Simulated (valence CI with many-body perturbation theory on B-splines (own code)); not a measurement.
**Missing levels of Hs⁹⁵⁺**

Calculated by relativistic CI+MBPT: three valence electrons over a frozen Dirac-Fock core [Ne], a basis of 11 s, 11 p, 9 d, 7 f, 5 g, 2 h, 1 i functions for each j, with the one-electron correlation potential Σ1 (screened to all orders), the two-electron term Σ2, the three-electron term Σ3, Breit, model QED; selected single and double excitations, second order for the rest (own B-spline code, finite nucleus).

No measured spectrum was set against this ion. As an estimate, large intervals hold to a few tenths of a per cent, small ones and those within an open d or f shell to about a per cent.

| Level | E (× 10³ cm⁻¹) |
| --- | --- |
| (3s^2 3p1/2) J=1/2 | 0.00 |
| (3s 3p1/2^2) J=1/2 | 2554.1 |
| (3s^2 3p3/2) J=3/2 | 19870 |
| (3s 3p1/2 3p3/2) J=3/2 [a] | 21978 |
| (3s 3p1/2 3p3/2) J=5/2 | ? |
| (3s 3p1/2 3p3/2) J=3/2 [b] | 22404 |
| (3s 3p1/2 3p3/2) J=1/2 | 22627 |
| (3s^2 3d3/2) J=3/2 | 23044 |
| (3s 3p1/2 3d3/2) J=3/2 [a] | 24699 |
| (3s 3p1/2 3d3/2) J=5/2 | 24970 |
| (3p1/2^2 3p3/2) J=3/2 | 25012 |
| (3s 3p1/2 3d3/2) J=1/2 | ? |
| (3s 3p1/2 3d3/2) J=3/2 [b] | ? |
| (3s^2 3d5/2) J=5/2 | 26569 |
| (3p1/2^2 3d3/2) J=3/2 | 27763 |
| (3s 3p1/2 3d5/2) J=5/2 [a] | 28725 |
| (3s 3p1/2 3d5/2) J=7/2 | ? |
| (3s 3p1/2 3d5/2) J=5/2 [b] | ? |
| (3s 3p1/2 3d5/2) J=3/2 | ? |
| (3p1/2^2 3d5/2) J=5/2 | 31747 |

Levels are named by their leading jj configuration (3d3/2^4 stands for four electrons in 3d with j = 3/2), which in mixed levels can hold well under half, so a name can repeat and another be missing. Letters in brackets count levels of one name in rising energy.

**Question.** The levels stand in rising order. What does the calculation give for the missing energies?

**Answer.** (3s 3p1/2 3p3/2) J=5/2 22228; (3s 3p1/2 3d3/2) J=1/2 25370; (3s 3p1/2 3d3/2) J=3/2 [b] 25576; (3s 3p1/2 3d5/2) J=7/2 28937; (3s 3p1/2 3d5/2) J=5/2 [b] 29078; (3s 3p1/2 3d5/2) J=3/2 29110.

Run time: the run behind this needed 98 s (wall time) on one thread of Arm Neoverse V2. The host was shared, so the time is rough.
